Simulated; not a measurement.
Input for the program:
Input:
```yaml
crystal:
  periodic: [false, false, false]
  atoms:
    - {symbol: B, position_ang: [-0.00000000, 0.00000000, -0.00000000]}
    - {symbol: F, position_ang: [-0.00659779, 1.30036204, -0.00088081]}
    - {symbol: F, position_ang: [1.12944220, -0.64446528, 0.00325160]}
    - {symbol: F, position_ang: [-1.12284440, -0.65589676, -0.00237079]}
basis:
  gaussian:
    orbitals: cc-pVDZ
magnetization: {spin_polarized: false}
correlation: {method: ccsd_t, electrons: outside_noble_gas}
accuracy: high
```

### Question
What does this run give for the MP2 correlation energy, coupled-cluster correlation energy (without the perturbative part), number of basis functions, total energy?

### Answer

```
Quantity                                                                  Result
------------------------------------------------------------------  ------------
MP2 correlation energy                                                -0.6357 Eh
coupled-cluster correlation energy (without the perturbative part)    -0.6419 Eh
number of basis functions                                                     56
total energy                                                        -323.8535 Eh
```
